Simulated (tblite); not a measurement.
Distances in Å between the heavy atoms of a computed structure (GFN2-xTB; lower triangle, same order across):
```
C1    0.00
C2    1.20  0.00
C3    2.65  1.46  0.00
S4    3.74  2.73  1.82  0.00
C5    4.04  3.27  2.77  1.83  0.00
F6    4.45  3.61  2.95  2.63  1.34  0.00
F7    3.43  3.04  3.16  2.64  1.33  2.14  0.00
F8    5.25  4.53  3.97  2.60  1.33  2.15  2.15  0.00
```

Hydrogens: 2 on C3.

Doublet state.

(1) Which heavy atoms are bonded, and with what formal order?

(2) Write the SMILES.

(3) Describe the place of each heavy atom.

Answers

(1) C1–C2 (triple); C2–C3 (single); C3–S4 (single); S4–C5 (single); C5–F6 (single); C5–F7 (single); C5–F8 (single). The orders are those of one drawing; other resonance forms can be drawn.

(2) `[C]#CCSC(F)(F)F`, C4H2F3S.

(3) C1: carbon bonded to C; C2: carbon bonded to 2 C; C3: carbon bonded to C, S and 2 H; S4: sulfur bonded to 2 C; C5: carbon bonded to 3 F and S; F6/F7/F8: fluorine bonded to C.

Shape of the structure used: `[C:1]#[C:2][CH2:3][S:4][C:5]([F:6])([F:7])[F:8]`: C2–C3–S4–C5 -73°, C3–S4–C5–F6 -52°.

Cost: the GFN2-xTB geometry optimisation behind this (10 atoms in its input) needed 0.14 s on one thread of Arm Neoverse V1, with a peak memory of 0.18 GiB. The host was shared with other jobs, which can slow a run.
